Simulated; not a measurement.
Species: Th4+. Configuration: [Rn] (the NIST ground configuration).

Calculated with a radial shooting solver on a logarithmic mesh with Libxc functionals: Dirac Kohn-Sham, PBE, spin-unpolarised, spherical densities, finite nucleus; Fermi nuclear charge, rms radius 5.7848 fm.

Energy parts (Ry):
total: -53039.4645
kinetic: 64139.1316
electron-nucleus: -135904.3342
Hartree: 19642.4370
exchange-correlation: -916.6988

Orbitals (lengths in bohr, moments of r in powers of bohr; <r^-3> diverges for s and p1/2; r(max) is where P^2 peaks; r(90%) holds 90 % of the orbital's charge):
orbital  occ.  eigenvalue (Ry)  <r^-3>  r(90%)   <1/r>    r(max)  small-component weight
1s1/2       2        -8062.634       -  0.0261   117.8  0.008453                1.21e-01
2s1/2       2        -1495.601       -  0.0924   29.65   0.05021                2.84e-02
2p1/2       2        -1442.535       -  0.0801   29.63   0.03602                2.85e-02
2p3/2       4        -1190.248   32620  0.0933   22.22   0.04469                2.43e-02
3s1/2       2        -376.6155       -   0.225   10.82    0.1416                9.71e-03
3p1/2       2        -352.2094       -   0.216   10.73    0.1312                9.67e-03
3p3/2       4        -294.4290    8014   0.241   8.776    0.1484                8.44e-03
3d3/2       4        -254.9703    1422   0.216   8.678    0.1144                8.33e-03
3d5/2       6        -243.1106    1108   0.223   8.274    0.1190                8.02e-03
4s1/2       2        -96.49872       -   0.475   4.631    0.3156                3.49e-03
4p1/2       2        -85.52191       -   0.479   4.524    0.3116                3.39e-03
4p3/2       4        -70.63059    2086   0.529   3.851    0.3455                2.92e-03
4d3/2       4        -52.92318   345.2   0.540   3.668    0.3337                2.71e-03
4d5/2       6        -50.16792   262.0   0.556   3.526    0.3436                2.59e-03
4f5/2       6        -26.94469   63.49   0.572   3.248    0.2942                2.25e-03
4f7/2       8        -26.24221   59.58   0.580   3.195    0.2985                2.20e-03
5s1/2       2        -23.13576       -   0.986   2.035    0.6611                1.09e-03
5p1/2       2        -18.94776       -    1.04   1.924    0.6820                9.99e-04
5p3/2       4        -15.53396   476.6    1.15   1.678    0.7536                8.42e-04
5d3/2       4         -9.37788   64.18    1.33   1.454    0.8211                6.57e-04
5d5/2       6         -8.87423   48.12    1.37   1.403    0.8449                6.23e-04
6s1/2       2         -5.73282       -    2.15  0.8735     1.411                2.74e-04
6p1/2       2         -4.49649       -    2.38  0.7832     1.536                2.25e-04
6p3/2       4         -3.87822   85.52    2.65  0.6918     1.708                1.85e-04

The highest occupied level is 6p3/2 at -52.766 eV. The density falls to 0.001 e/bohr^3 at r = 3.50 bohr. Summed over all electrons, <r^2> = 47.37 bohr^2, which gives a Langevin (diamagnetic) susceptibility term of -37.5 x 10^-6 cm^3/mol.

Time and hardware: the run behind this needed 0.15 s of wall time on one thread (processor not recorded).
